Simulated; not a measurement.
Two structures of CH$_{9}$NOSi, closed shell, reached by relaxing down either side of one saddle point (PBE0-D4/def2-TZVP). Energies are electronic, without zero-point energy. Basis: def2-TZVPP and def2-QZVPP; cores frozen in the correlated methods. Extrapolation: Hartree–Fock as exp(−7.88 √X), correlation as X^−2.97. First:

Si1  (-0.236, -0.278, -0.187)
H2  (0.912, 0.374, -0.877)
O3  (-1.567, 0.669, -0.510)
C4  (-1.597, 2.017, -0.130)
H5  (-0.065, -0.261, 1.292)
H6  (-0.651, -1.578, -0.754)
H7  (2.541, -1.370, 0.743)
N8  (1.798, -1.866, 0.264)
H9  (-2.552, 2.450, -0.438)
H10  (-0.792, 2.594, -0.605)
H11  (-1.504, 2.137, 0.958)
H12  (2.180, -2.233, -0.599)
H13  (1.533, -2.654, 0.842)
(Å)

Second:

```tsv
atom	x (Å)	y (Å)	z (Å)
Si1	-0.8060	-1.2513	0.0561
H2	2.9739	1.4092	-0.4490
O3	-1.2750	0.1191	-0.7207
C4	-1.1058	1.4045	-0.1753
H5	-1.4274	-1.2785	1.4085
H6	-1.2854	-2.3260	-0.8398
H7	2.4200	0.9212	-0.3326
N8	0.8677	-1.4278	0.3339
H9	-1.6244	2.1218	-0.8142
H10	-0.0474	1.6838	-0.1285
H11	-1.5283	1.4742	0.8351
H12	1.5356	-1.6474	-0.3846
H13	1.3025	-1.2026	1.2112
```

Problem. Which bonds change from the first to the second?

Solution. CH₆OSi ([CH3][O][SiH3]) + NH₃ → CH₇NOSi ([CH3][O][SiH2][NH2]) + H₂; bonds formed: Si1–N8, H2–H7; bonds broken: Si1–H2, H7–N8.

Problem. Give the saddle point's structure and its height above each. (Judge from chemistry; the value comes from the calculation.)

Solution. Computed: 182.9 kJ/mol above the first and 216.5 kJ/mol above the second (CCSD(T) at an estimated basis limit (MP2 extrapolated from triple and quadruple zeta, plus CCSD(T) − MP2 in triple zeta)).
```json
{"atom": "Si1", "x (Å)": "-0.2437", "y (Å)": "-0.7410", "z (Å)": "0.5339"}
{"atom": "H2", "x (Å)": "1.0531", "y (Å)": "0.6203", "z (Å)": "0.5657"}
{"atom": "O3", "x (Å)": "-1.1917", "y (Å)": "0.2914", "z (Å)": "-0.3218"}
{"atom": "C4", "x (Å)": "-1.1208", "y (Å)": "1.6899", "z (Å)": "-0.4465"}
{"atom": "H5", "x (Å)": "-0.0532", "y (Å)": "-0.7150", "z (Å)": "2.0072"}
{"atom": "H6", "x (Å)": "-1.0943", "y (Å)": "-1.9565", "z (Å)": "0.3184"}
{"atom": "H7", "x (Å)": "1.6062", "y (Å)": "-0.2849", "z (Å)": "0.1555"}
{"atom": "N8", "x (Å)": "1.3379", "y (Å)": "-1.3998", "z (Å)": "-0.2340"}
{"atom": "H9", "x (Å)": "-1.3570", "y (Å)": "1.9604", "z (Å)": "-1.4786"}
{"atom": "H10", "x (Å)": "-0.1259", "y (Å)": "2.0681", "z (Å)": "-0.1920"}
{"atom": "H11", "x (Å)": "-1.8560", "y (Å)": "2.1599", "z (Å)": "0.2128"}
{"atom": "H12", "x (Å)": "1.3173", "y (Å)": "-1.4277", "z (Å)": "-1.2474"}
{"atom": "H13", "x (Å)": "1.7277", "y (Å)": "-2.2650", "z (Å)": "0.1267"}
```

No T1 diagnostic of these runs exceeds 0.012.

Labels in which every atom is bracketed show which atoms are joined, not bond orders.

For scale, one of the runs: CCSD(T)/def2-TZVPP, 261 basis functions, launched by `dft run in.yaml --threads 4 --pin off --events-out ev --progress --plain --max-ram 9574MiB`. The run took 2.6 min on 4 CPU threads of an Arm Neoverse V2 (shared host), with 6.2 GiB of host memory at its peak.
